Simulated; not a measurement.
`C[SiH2][GeH2][F]` + `C[SeH]` → `C[SiH2][Se]C` + `[F][GeH3]` at 500 K and 1 bar (cleavage of the Si–Ge bond).

Calculated with an electronic-structure code (gas phase, PBE0-D4/def2-TZVP geometries, no zero-point term in ΔE). CBS: MP2 limit from def2 TZ/QZ plus the TZ coupled-cluster correction, frozen cores. For Ge, Se outer-core shells are correlated without core-valence functions, which leaves a few kJ/mol of doubt a bond. Scalar relativity is left out up to krypton. Each species was taken in one conformer, which may not be the lowest.

| species | CCSD(T)/CBS energy (Eh) | H − E (kJ/mol) | S (J/(mol·K)) |
| --- | --- | --- | --- |
| `C[SiH2][GeH2][F]` | -2507.28809 | 238.9 | 435.2 |
| `C[SeH]` | -2441.15625 | 142.1 | 299.3 |
| `C[SiH2][Se]C` | -2770.73796 | 290.9 | 433.7 |
| `[F][GeH3]` | -2177.72589 | 90.4 | 283.2 |

H − E and S are ideal-gas, rigid-rotor, harmonic terms from PBE0-D4/def2-TZVP, for one conformer and one mirror image of each species. 1 Eh = 2625.50 kJ/mol, R = 8.31446 J/(mol·K).

**Question.** By hand: ΔE, ΔH, ΔS and ΔG.

**Answer.** ΔE = (-2770.73796) + (-2177.72589) − (-2507.28809) − (-2441.15625) = -0.01951 Eh = -51.2 kJ/mol. Δ(H − E) = 290.9 + 90.4 − 238.9 − 142.1 = 0.3, so ΔH = -50.9 kJ/mol. ΔS = 433.7 + 283.2 − 435.2 − 299.3 = -17.6 J/(mol·K). ΔG = -50.9 − 500 × (-17.6)/1000 = -42.1 kJ/mol.

**Question.** By hand: the equilibrium constant, and the temperature at which ΔG would vanish if ΔH and ΔS stayed fixed.

**Answer.** log₁₀ K = −ΔG/(RT ln 10) = 4.4. ΔG = 0 at ΔH/ΔS = 2892 K, far beyond where these terms or the molecules hold.

ΔH outweighs TΔS. A doubt of 5 kJ/mol in ΔE shifts log₁₀ K by 0.5 here. Other conformers and mirror images would add mixing entropy, several J/(mol·K) or more a flexible species. Modes under 60 cm⁻¹, often nearly free rotors, make the harmonic entropy too high. These are equilibria of isolated gas molecules and say nothing of rates. Largest T1 diagnostic: 0.012 (customary marks: 0.02 for closed shells, 0.045 for open ones).

Wall-clock times of runs on species here (5 to 12 atoms): PBE0-D4/def2-TZVP relaxation (4 runs), 8.5 to 41 s each; PBE0-D4/def2-TZVP vibrational analysis (4 runs), 36 s to 2.4 min each. They ran on 2 to 4 threads of Arm Neoverse V2 (where recorded). Some hosts were shared, and the program was a development build.
